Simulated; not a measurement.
C2H28Sn13, a nanocrystal cut from the lattice of tin (2 of the caps CH3). Charge 0, multiplicity 3. Geometry PBE-D4/def2-SVP, that of the neutral singlet; atoms count from 1.

Cartesian coordinates in Å:
```
Sn -2.172 -5.347 0.311
Sn -1.507 3.580 -2.508
Sn -1.725 -0.900 -1.220
Sn 2.445 -0.566 0.829
Sn 2.021 -4.973 2.419
Sn 2.697 3.986 -0.500
Sn -2.779 -2.632 0.733
Sn 0.579 -5.911 0.195
Sn -2.440 1.748 -0.586
Sn 1.278 3.536 -2.886
Sn 1.682 -2.234 2.964
Sn 2.094 2.136 1.535
Sn 1.050 -1.252 -1.516
C 2.268 6.012 0.204
C -4.614 1.872 -0.373
H -2.884 -6.302 1.577
H -2.914 -5.854 -1.176
H -1.975 5.191 -2.045
H -2.302 3.258 -4.020
H -2.475 -1.327 -2.735
H 4.142 -0.832 0.534
H 1.554 -5.901 3.812
H 3.711 -5.278 2.159
H 2.548 6.739 -0.583
H 1.188 6.106 0.425
H 2.852 6.217 1.121
H 4.404 3.878 -0.831
H -4.508 -2.440 0.779
H -2.187 -2.153 2.292
H 0.792 -7.632 0.078
H 1.241 -5.215 -1.249
H -4.945 1.146 0.394
H -4.894 2.896 -0.060
H -5.097 1.635 -1.339
H -1.725 2.137 0.951
H 1.731 2.018 -3.592
H 1.701 4.774 -4.033
H 0.016 -1.930 3.344
H 2.606 -1.821 4.376
H 0.450 2.350 2.050
H 3.091 2.466 2.923
H 1.385 -2.909 -1.917
H 1.616 -0.274 -2.836
```

In the def2 sets Sn takes a core potential; there is no spin–orbit coupling. Single mean-field runs in def2-SVP are fitted with def2-universal-jkfit. At PBE0-D4/def2-SVP a singlet of charge 0 lies 3.74 eV below the triplet at the same geometry.

**Question.** Estimate the Mulliken populations of the heavy atoms from the PBE0/def2-SVP orbitals of the program.

**Answer.** 
| atom | charge (e) | spin (α − β) |
| --- | --- | --- |
| Sn1 | 0.14 | 0.24 |
| Sn2 | 0.13 | 0.23 |
| Sn3 | 0.05 | 0.45 |
| Sn4 | 0.02 | 0.00 |
| Sn5 | 0.14 | 0.00 |
| Sn6 | 0.24 | 0.00 |
| Sn7 | 0.10 | 0.41 |
| Sn8 | 0.10 | 0.02 |
| Sn9 | 0.21 | 0.42 |
| Sn10 | 0.10 | 0.02 |
| Sn11 | 0.12 | 0.00 |
| Sn12 | 0.11 | 0.00 |
| Sn13 | 0.08 | 0.03 |
| C14 | -0.37 | 0.00 |
| C15 | -0.37 | 0.00 |
Mulliken values depend strongly on the basis.

**Question.** Where does the spin sit?

**Answer.** Summed by element: Sn 1.81, C 0.00, H 0.19, of 2 unpaired in all. Largest on single atoms: Sn3 0.45, Sn9 0.42, Sn7 0.41.

**Question.** And the Mayer bond orders between heavy atoms (over 0.3)?

**Answer.** Sn1–Sn7 0.66 (2.81 Å); Sn1–Sn8 0.86 (2.81 Å); Sn2–Sn9 0.67 (2.81 Å); Sn2–Sn10 0.86 (2.81 Å); Sn3–Sn7 0.55 (2.81 Å); Sn3–Sn9 0.55 (2.82 Å); Sn3–Sn13 0.84 (2.81 Å); Sn4–Sn11 0.87 (2.81 Å); Sn4–Sn12 0.87 (2.81 Å); Sn4–Sn13 0.87 (2.81 Å); Sn5–Sn8 0.88 (2.81 Å); Sn5–Sn11 0.88 (2.81 Å); Sn6–Sn10 0.88 (2.81 Å); Sn6–Sn12 0.87 (2.82 Å); Sn6–C14 0.96 (2.19 Å); Sn9–C15 0.97 (2.19 Å).
